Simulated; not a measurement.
Reactions of H$_{7}$InO$_{2}$SSi$_{2}$, SMILES `[SiH3][O][In]([SH])[O][SiH3]`.

Program: an electronic-structure code. Geometries: PBE0-D4/def2-TZVP. ΔE: electronic, gas phase. CBS: MP2 limit from def2 TZ/QZ plus the TZ coupled-cluster correction, frozen cores. Functionals use def2-TZVPP. def2 core potentials past Kr. For As, Br, Ge, In, Mg outer-core shells are correlated without core-valence functions, which leaves a few kJ/mol of doubt a bond. Scalar relativity is left out up to krypton. One conformer a species, not always the lowest.

```tsv
reaction	B2PLYP (kJ/mol)	CCSD/CBS(def2) (kJ/mol)
`[SiH3][O][In]([SH])[O][SiH3]` + `CCO` → `CCO[SiH3]` + `[OH][In]([SH])[O][SiH3]`	10	14
`[SiH3][O][In]([SH])[O][SiH3]` + `BNCC` → `BN([SiH3])CC` + `[OH][In]([SH])[O][SiH3]`	71	70
`[SiH3][O][In]([SH])[O][SiH3]` + `[SiH3]C[AsH2]` → `[SiH3]C[AsH][SiH3]` + `[OH][In]([SH])[O][SiH3]`	77	78
`[SiH3][O][In]([SH])[O][SiH3]` + `CNC` → `CN(C)[SiH3]` + `[OH][In]([SH])[O][SiH3]`	58	61
`[SiH3][O][In]([SH])[O][SiH3]` + `[BH2][AlH][OH]` → `[BH2][AlH][O][SiH3]` + `[OH][In]([SH])[O][SiH3]`	-10	-6
`[SiH3][O][In]([SH])[O][SiH3]` + `[OH][Mg][Cl]` → `[SiH3][O][Mg][Cl]` + `[OH][In]([SH])[O][SiH3]`	-22	-19
`[SiH3][O][In]([SH])[O][SiH3]` + `OC1=CS1` → `[SiH3]OC1=CS1` + `[OH][In]([SH])[O][SiH3]`	7	11
`[SiH3][O][In]([SH])[O][SiH3]` + `[OH][GeH]([F])[F]` → `[F][GeH]([F])[O][SiH3]` + `[OH][In]([SH])[O][SiH3]`	2	4
`[SiH3][O][In]([SH])[O][SiH3]` + `[OH][In]([SH])[Br]` → `[SiH3][O][In]([SH])[Br]` + `[OH][In]([SH])[O][SiH3]`	-1	-1
`[SiH3][O][In]([SH])[O][SiH3]` + `N=C(N)O` → `N=C(N)O[SiH3]` + `[OH][In]([SH])[O][SiH3]`	19	23
```

**Question.** Give the CCSD(T)/CBS values in the same order. (Best estimate.)

**Answer.** The program gave: 13, 67, 74, 58, -6, -20, 8, 4, -1, 21 kJ/mol.

Largest T1 diagnostic: 0.016, for `[OH][In]([SH])[O][SiH3]`.

Wall times of runs on species here (4 to 15 atoms): PBE0-D4/def2-TZVPP single point (22 runs), 0.65 to 9.5 s each on 2 to 4 threads, plus one NVIDIA H100 GPU for one of the runs; PBE0-D4/def2-TZVP vibrational analysis (16 runs), 8.5 s to 7.2 min each on 2 to 4 threads. They ran on various AMD EPYC, Arm Neoverse and Intel Xeon processors (where recorded). Some hosts and some GPUs were shared with other jobs. The program was a development build.
